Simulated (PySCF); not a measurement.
Match the calculated data to a structure.

All candidates are C8H6N2.

| technique | computed result |
| --- | --- |
| UV, strongest line | among the 8 lowest singlet transitions: S5 at 6.12 eV (203 nm, f = 0.786) [TDDFT CAM-B3LYP/def2-SVPD] |
| Polarisability | 107.4 au [CAM-B3LYP/def2-SVPD] |
| Rotational structure | rotational constants A, B, C: 3.395, 0.853, 0.682 GHz [GFN2-xTB] |
| UV, first state | lowest singlet excitation: 4.46 eV (278 nm, f = 0.002) [TDDFT CAM-B3LYP/def2-SVPD] |
| Triplet | lowest triplet excitation (Tamm–Dancoff): 3.18 eV [TDA CAM-B3LYP/def2-SVPD] |
| Dipole | 2.73 D [CAM-B3LYP/def2-SVPD] |

Electronic properties: PySCF, gas phase, density fitting. Levels stand in brackets. One conformer (not necessarily the lowest) at the GFN2-xTB geometry, without solvent, vibrations or thermal averaging.

Question: Which candidate is it?
A. `C=Nc1ccc(C#N)cc1`
B. `c1ccc2cnncc2c1`
C. `C=Cc1cc(C#N)ccn1`
D. `c1cnc2ncccc2c1`

Answer: C. It is `C=Cc1cc(C#N)ccn1`. Numbering: `[CH2:1]=[CH:2][c:3]1[cH:4][c:5]([C:6]#[N:7])[cH:8][cH:9][n:10]1`. Its formula, C8H6N2, gives 7 degrees of unsaturation: 1 ring and 6 π bonds in the structure found (Kekulé form). S1 is mainly HOMO−1→LUMO (weight 0.97); the largest Löwdin shares of the orbital it empties are 0.59 on the pyridine-type nitrogen, 0.11 on the aromatic CH next to a ring nitrogen, 0.09 on a substituted aromatic carbon and 0.05 on an aromatic CH carbon, of the orbital it fills 0.17 on the pyridine-type nitrogen, 0.15 on a substituted aromatic carbon, 0.13 on an aromatic CH carbon and 0.10 on a substituted aromatic carbon. The optimised geometry has point group Cs and is an asymmetric top.

The others, at the same levels:
- `c1cnc2ncccc2c1` fails: its computed lowest singlet excitation is 4.10 eV (302 nm, f = 0.000) (against 4.46 eV), lowest triplet excitation (Tamm–Dancoff) is 3.44 eV (against 3.18 eV) and strongest line among the 8 lowest singlet transitions is S8 at 6.50 eV (191 nm, f = 1.131) (against S5 at 6.12 eV).
- `C=Nc1ccc(C#N)cc1` fails: its computed lowest singlet excitation is 4.19 eV (296 nm, f = 0.123) (against 4.46 eV), strongest line among the 8 lowest singlet transitions is S8 at 6.90 eV (180 nm, f = 0.574) (against S5 at 6.12 eV) and static isotropic polarisability is 108.9 au (against 107.4 au).
- `c1ccc2cnncc2c1` fails: its computed lowest singlet excitation is 3.62 eV (343 nm, f = 0.000) (against 4.46 eV), strongest line among the 8 lowest singlet transitions is S8 at 6.40 eV (194 nm, f = 1.161) (against S5 at 6.12 eV) and static isotropic polarisability is 101.8 au (against 107.4 au).

Each candidate is one conformer, not necessarily the lowest. Dipoles, sizes and rotational constants follow the conformer. The torsions of the flexible species, by atom-mapped SMILES:
- `[CH2:1]=[CH:2][c:3]1[cH:4][c:5]([C:6]#[N:7])[cH:8][cH:9][n:10]1`: C1–C2–C3–C4 180°
- `[CH2:1]=[N:2][c:3]1[cH:4][cH:5][c:6]([C:7]#[N:8])[cH:9][cH:10]1`: C1–N2–C3–C4 55°

Run times: 4 timed runs behind this (TDDFT CAM-B3LYP/def2-SVPD; inputs of 16 atoms) took 54 to 81 s of wall time each, on one thread (processor not recorded).
